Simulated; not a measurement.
Reaction (cleavage of the Si–B bond): `CB[SiH2]O` + `[OH][GeH3]` → `O[SiH2][O][GeH3]` + `BC`

Calculated with an electronic-structure code (gas phase, PBE0-D4/def2-TZVP geometries, no zero-point term in ΔE). CCSD(T)/CBS adds triple-zeta CCSD(T) − MP2 to the extrapolated MP2 energy (def2 sets, frozen cores). This one scheme is used for every species. Functionals use def2-TZVPP. B3LYP here is the variant with VWN-RPA as its local correlation; programs differ in this. HSE06 is defined as in plane-wave codes. For Ge outer-core shells are correlated without core-valence functions, which leaves a few kJ/mol of doubt a bond. Scalar relativity is left out up to krypton. Each species was taken in one conformer, which may not be the lowest.

`CB[SiH2]O`:

Z-matrix (Å, degrees):
```
C
B 1 1.552
H 1 1.092 2 116.0
H 1 1.105 2 103.8 3 -116.7
H 1 1.093 2 114.3 3 129.6
Si 2 2.014 1 125.0 3 20.2
H 2 1.203 1 118.3 3 -163.6
O 6 1.660 2 115.5 1 -7.6
H 6 1.498 2 108.2 1 116.8
H 6 1.489 2 110.2 1 -126.1
H 8 0.957 6 117.3 2 58.9
```

`[OH][GeH3]`:

```xyz
6

O    -0.629   -0.668   -1.020
Ge    0.025    0.258    0.356
H     0.054   -1.119   -1.520
H    -1.208    0.889    1.007
H     1.007    1.331   -0.152
H     0.752   -0.691    1.328
```

`O[SiH2][O][GeH3]`:

Z-matrix (Å, degrees):
```
Si
O 1 1.628
O 1 1.644 2 112.9
H 1 1.482 2 110.8 3 -116.3
H 1 1.484 2 106.1 3 121.5
Ge 2 1.779 1 133.2 3 63.6
H 3 0.958 1 117.7 2 70.5
H 6 1.538 2 108.6 1 31.5
H 6 1.536 2 108.0 1 -89.1
H 6 1.533 2 105.7 1 151.5
```

`BC`:

Cartesian coordinates in Å:
```
B -0.593 -0.075 -0.645
C 0.467 0.130 0.465
H -1.745 0.194 -0.453
H -0.297 -0.570 -1.696
H 0.231 0.905 1.196
H 0.442 -0.824 1.021
H 1.494 0.240 0.112
```

| level | ΔE (kcal/mol) | difference from CCSD(T)/CBS |
| --- | --- | --- |
| LDA (SPW92) | -31.4 | 5.6 |
| PBE-D4 | -30.8 | 6.2 |
| revPBE-D4 | -30.8 | 6.2 |
| B97M-V | -35.4 | 1.6 |
| B3LYP-D4 | -36.5 | 0.5 |
| r2SCANh-D4 | -35.9 | 1.1 |
| r2SCAN0-D4 | -36.6 | 0.4 |
| HSE06-D4 | -33.1 | 3.9 |
| BHLYP-D4 | -39.6 | -2.6 |
| CAM-B3LYP-D4 | -37.9 | -0.9 |
| ωB97X-V | -36.1 | 0.9 |
| ωB97M-V | -37.2 | -0.2 |
| B2PLYP | -37.7 | -0.7 |
| PBE-QIDH | -36.5 | 0.5 |
| PBE | -30.6 | 6.4 |
| revPBE | -30.1 | 6.9 |
| BLYP | -34.3 | 2.7 |
| r2SCAN | -35.4 | 1.6 |
| PBE0 | -32.9 | 4.1 |
| B3LYP | -36.1 | 0.9 |
| r2SCAN0 | -36.5 | 0.5 |
| HSE06 | -32.9 | 4.1 |
| BHLYP | -39.1 | -2.1 |
| CAM-B3LYP | -37.7 | -0.7 |
| LC-ωPBE | -34.7 | 2.3 |
| RPA@PBE/def2-TZVPP | -36.7 | 0.3 |
| HF/def2-SVP | -40.2 | -3.2 |
| MP2/def2-SVP | -37.5 | -0.5 |
| CCSD/def2-SVP | -36.0 | 1.0 |
| CCSD(T)/def2-SVP | -35.6 | 1.4 |
| HF/def2-TZVPP | -42.4 | -5.4 |
| MP2/def2-TZVPP | -39.0 | -2.0 |
| SCS-MP2/def2-TZVPP | -39.4 | -2.4 |
| CCSD(T)/def2-TZVPP | -37.1 | -0.1 |
| HF/def2-QZVPP | -42.9 | -5.9 |
| MP2/def2-QZVPP | -39.1 | -2.1 |
| SCS-MP2/def2-QZVPP | -39.5 | -2.5 |
| HF/CBS(def2) | -43.0 | -6.0 |
| MP2/CBS(def2) | -38.9 | -1.9 |
| CCSD/CBS(def2) | -37.6 | -0.6 |
| CCSD(T)/CBS | -37.0 | 0 |

Largest T1 diagnostic among the species: 0.012.

Leaving LDA and LC-ωPBE aside and taking each functional with its dispersion term where it has one, the values spread over 8.8 kcal/mol, from BHLYP-D4 to revPBE-D4. LDA lies −0.9 kcal/mol from PBE without D4. At CCSD(T), def2-SVP lies +1.4 kcal/mol from the extrapolated value and def2-TZVPP −0.1 kcal/mol. From PBE to PBE0 (25 % exact exchange), in def2-TZVPP and without D4, ΔE moves by −2.4 kcal/mol.

CCSD(T)/CBS has its own doubt, a few kJ/mol and more with outer-core shells, so smaller differences from it don't rank the levels.

Wall-clock times of runs on species here (6 to 11 atoms): revPBE-D4/def2-TZVPP single point (4 runs), 0.35 to 2.2 s each; PBE0-D4/def2-TZVPP single point (4 runs), 0.4 to 3.1 s each; r2SCAN0-D4/def2-TZVPP single point (4 runs), 0.7 to 4.9 s each; B97M-V/def2-TZVPP single point (4 runs), 1.1 to 11 s each; MP2/def2-QZVPP single point (2 runs), 14 to 28 s each; PBE0-D4/def2-TZVP vibrational analysis (4 runs), 11 s to 2.7 min each. They ran on 2 to 4 threads of various Arm Neoverse and Intel Xeon processors (where recorded). Some hosts were shared, and the program was a development build.
